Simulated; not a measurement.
Reactions of GeH$_{6}$O$_{3}$Si (`O[SiH2][O][GeH2][OH]`).

Isolated molecules relaxed with PBE0-D4/def2-TZVP; ΔE leaves out vibrations. CCSD(T)/CBS adds triple-zeta CCSD(T) − MP2 to the extrapolated MP2 energy (def2 sets, frozen cores). This one scheme is used for every species. Functionals use def2-TZVPP. No spin–orbit coupling; open shells (•) take unrestricted orbitals. Elements past krypton have def2 core potentials. For Ge, I outer-core shells are correlated without core-valence functions, which leaves a few kJ/mol of doubt a bond. Scalar relativity is left out up to krypton. Each species was taken in one conformer, which may not be the lowest.

```csv
reaction,CCSD(T)/CBS(def2) (eV)
`O[SiH2][O][GeH2][OH]` + HI → `[OH][GeH2][I]` + `O[SiH2]O`,?
`O[SiH2][O][GeH2][OH]` + H₂O → `[OH][GeH2][OH]` + `O[SiH2]O`,0.22
`O[SiH2][O][GeH2][OH]` + `[NH2][GeH2][OH]` → `O[SiH2][NH][GeH2][OH]` + `[OH][GeH2][OH]`,?
`O[SiH2][O][GeH2][OH]` + `C[SiH3]` → `O[SiH2][SiH3]` + `C[O][GeH2][OH]`,2.48
`O[SiH2][O][GeH2][OH]` + `SS` → `[OH][GeH2][S]S` + `O[SiH2]O`,-0.01
`O[SiH2][O][GeH2][OH]` + `CN[SiH2]Cl` → `CN([SiH2]O)[SiH2]Cl` + `[OH][GeH2][OH]`,0.65
`O[SiH2][O][GeH2][OH]` + `N[SiH](O)O` → `[OH][GeH2][NH][SiH](O)O` + `O[SiH2]O`,?
`O[SiH2][O][GeH2][OH]` + `[SiH3]`• → `O[SiH][O][GeH2][OH]`• + SiH₄,0.07
`O[SiH2][O][GeH2][OH]` + `SS` → `O[SiH2]SS` + `[OH][GeH2][OH]`,0.62
`O[SiH2][O][GeH2][OH]` + `F[SiH2]SS` → `[OH][GeH2][S]S` + `O[SiH2]O[SiH2]F`,-0.68
```

(1) Fill in the missing values. (Best estimate.)

Largest T1 diagnostic: 0.015, for `[SiH3]`•.

## Answers

(1) The calculation gave: `O[SiH2][O][GeH2][OH]` + HI → `[OH][GeH2][I]` + `O[SiH2]O`: -0.35 eV; `O[SiH2][O][GeH2][OH]` + `[NH2][GeH2][OH]` → `O[SiH2][NH][GeH2][OH]` + `[OH][GeH2][OH]`: +0.43 eV; `O[SiH2][O][GeH2][OH]` + `N[SiH](O)O` → `[OH][GeH2][NH][SiH](O)O` + `O[SiH2]O`: +0.16 eV.

Wall times of runs on species here (2 to 14 atoms): PBE0-D4/def2-TZVPP single point (23 runs), 0.2 to 12 s each on 2 to 4 threads, plus one NVIDIA H100 GPU for 3 of the runs; PBE0-D4/def2-TZVP vibrational analysis (18 runs), 0.8 s to 2.5 min each on 2 to 4 threads. They ran on various AMD EPYC, Arm Neoverse and Intel Xeon processors (where recorded). Some hosts and some GPUs were shared, and the program was a development build.
